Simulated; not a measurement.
All-electron atom: Pm25+ in [Kr] (the NIST ground configuration). Calculated with a radial shooting solver on a logarithmic mesh with Libxc functionals: Dirac Kohn-Sham, PBEsol, spin-unpolarised, spherical densities, finite nucleus; Fermi nuclear charge, rms radius 4.962 fm.

Unscreened Slater integrals over Kohn-Sham orbitals (hartree). Large and small components are both included. Empty in this configuration: 4d3/2.

F0(4p3/2,4p3/2): 1.5858
F2(4p3/2,4p3/2): 0.83142
F0(4p3/2,4p1/2): 1.6125
G2(4p3/2,4p1/2): 0.83797
F0(4p3/2,4s1/2): 1.6161
G1(4p3/2,4s1/2): 1.0950
F0(4p3/2,3d5/2): 2.0194
F2(4p3/2,3d5/2): 0.55972
G1(4p3/2,3d5/2): 0.18156
G3(4p3/2,3d5/2): 0.18200
F0(4p3/2,4d3/2): 1.5843
F2(4p3/2,4d3/2): 0.81645
G1(4p3/2,4d3/2): 1.0145
G3(4p3/2,4d3/2): 0.65011
F0(4p1/2,4p1/2): 1.6413
F0(4p1/2,4s1/2): 1.6449
G1(4p1/2,4s1/2): 1.1140
F0(4p1/2,3d5/2): 2.0781
G3(4p1/2,3d5/2): 0.19177
F0(4p1/2,4d3/2): 1.6116
G1(4p1/2,4d3/2): 1.0468
F0(4s1/2,4s1/2): 1.6493
F0(4s1/2,3d5/2): 2.0769
G2(4s1/2,3d5/2): 0.18959
F0(4s1/2,4d3/2): 1.6152
G2(4s1/2,4d3/2): 0.80953
F0(3d5/2,3d5/2): 3.8720
F2(3d5/2,3d5/2): 1.9663
F4(3d5/2,3d5/2): 1.2633
F0(3d5/2,4d3/2): 2.0423
F2(3d5/2,4d3/2): 0.58022
G2(3d5/2,4d3/2): 0.23016
G4(3d5/2,4d3/2): 0.18094
F0(4d3/2,4d3/2): 1.5867
F2(4d3/2,4d3/2): 0.81215

The calculation behind this needed 0.13 s of wall time on one thread (processor not recorded).
